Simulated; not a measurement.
Molecule: trans-1,3,3,3-tetrafluoropropene, C3H2F4, charge 0, multiplicity 1. SMILES: FC(/C=C/F)(F)F
Geometry from a B3LYP-D3(BJ)/def2-TZVP optimisation:
```xyz
9

F      2.8496    -0.0447     0.0189
C      1.5647    -0.4097    -0.0039
C      0.5962     0.4864     0.0224
C     -0.8388     0.0938    -0.0026
F     -1.4739     0.6229    -1.0706
F     -1.4896     0.5425     1.0925
F     -1.0159    -1.2415    -0.0535
H      1.4325    -1.4819    -0.0448
H      0.8035     1.5466     0.0633
```

Wanted: atomisation energy (electronic, to ground-state atoms), in kcal/mol. Valence correlation only, unless marked. Open shells are spin-unrestricted. Spin-orbit coupling is left out. No relativistic terms. The coupled-cluster limit lacks core correlation, which all-electron functionals hold. CBS(X,Y): correlation extrapolated as X^-3; Hartree-Fock from the larger set. [CCSD(T)-MP2]/basis is that difference in the basis named.

```tsv
level	program	atomisation energy (kcal/mol)	minus last row
HF/6-31G	unnamed code	540.9	-370.6
HF/aug-cc-pVTZ	unnamed code	630.8	-280.7
BLYP-D3(BJ)/def2-TZVPD	unnamed code + dftd3	916.1	4.6
revPBE-D4/def2-TZVPD	unnamed code + dftd4	918.6	7.1
B97M-V/def2-TZVPD	unnamed code	911.0	-0.5
PBE0-D4/def2-TZVP	unnamed code + dftd4	920.2	8.7
PBE0/def2-TZVPD	unnamed code	916.6	5.1
BHLYP-D4/def2-TZVPD	unnamed code + dftd4	859.1	-52.4
r2SCAN0/def2-TZVPD	unnamed code	888.9	-22.6
HSE06-D3(BJ)/def2-TZVPD	unnamed code + dftd3	920.1	8.6
CAM-B3LYP-D4/def2-TZVPD	unnamed code + dftd4	916.9	5.4
LC-wPBE/def2-TZVPD	unnamed code	919.2	7.7
MP2/aug-cc-pVDZ	unnamed code	885.1	-26.4
RI-MP2/cc-pVTZ	unnamed code	922.5	11.0
CCSD/cc-pVTZ	unnamed code	864.3	-47.2
CCSD/aug-cc-pVQZ	unnamed code	881.1	-30.4
CCSD/CBS(aug-cc-pVTZ,aug-cc-pVQZ)	unnamed code	888.7	-22.8
CCSD(T)/aug-cc-pVTZ	unnamed code	891.0	-20.5
CCSD(T) with core electrons/cc-pwCVTZ	unnamed code	889.4	-22.1
RI-MP2/CBS(cc-pVTZ,cc-pVQZ)+[CCSD(T)-MP2]/cc-pVTZ	unnamed code	910.4	-1.1
CCSD(T)/CBS(aug-cc-pVTZ,aug-cc-pVQZ)	unnamed code	911.5	0.0
```
